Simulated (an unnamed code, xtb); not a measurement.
PBE against PBE0 for [Ge(OH)3]+, multiplicity 1. Each level is taken at its own relaxed geometries (xtb for GFN2-xTB; the unnamed code for the rest; where no basis is named, def2-TZVP; correlated levels with the program's default frozen cores; DFT functionals carry a dispersion term only where D3 is named).

The structure compared is the lowest at PBE0 among those that both levels reach and that pass the checks made (modes over 15 cm⁻¹, clear bonding, no singlet with degenerate open orbitals and, where defined, T1 under 0.022 for singlets or 0.03 for open shells and <S²> within 0.1 of the pure value). Its geometry at PBE0:

```xyz
7

Ge    -0.0004     0.0000    -0.0001
O     -0.8369     0.0000     1.4728
H     -1.8057     0.0000     1.4362
O     -0.8566     0.0000    -1.4618
H     -0.3392     0.0000    -2.2816
O      1.6935     0.0000    -0.0116
H      2.1454     0.0000     0.8461
```
Charge +1, spin multiplicity 1.

```csv
quantity,GFN2-xTB,PBE,PBE0,MP2,PBE − PBE0
[OH][Ge]([OH])=[OH+] (Cs) above [OH][Ge]([OH])=[OH+] (C3h) [sorted bond angles differing by up to 9°] (kcal/mol),4.4,1.8,2.1,2.2,-0.3
mean O–Ge bond (Å),1.654,1.721,1.694,1.695,+0.027
mean O–H bond (Å),0.970,0.982,0.969,0.975,+0.013
highest mode (cm⁻¹),3422,3624,3792,3730,-168
harmonic zero-point energy (kcal/mol),23.63,25.31,26.41,26.17,-1.10
```

Energy differences are electronic, without zero-point terms. The ab initio and DFT runs are restricted. MP2 started from a stationary point reached with PBE0/def2-TZVP. Only some starts were tried; other isomers or loose complexes may lie lower. Modes are matched by rank, not by symmetry. 

PBE0 is itself an approximate functional, so these are differences between two approximations. Differences are taken before rounding.
Bonds are judged by distance (1.2 times the sum of covalent radii, 1.32 for bridging hydrogen, 1.5 where pieces are held stiffly; atoms across a flat four-ring of two O, N, S or halogen bridges, and doubly bridged s-block atoms, are not joined).
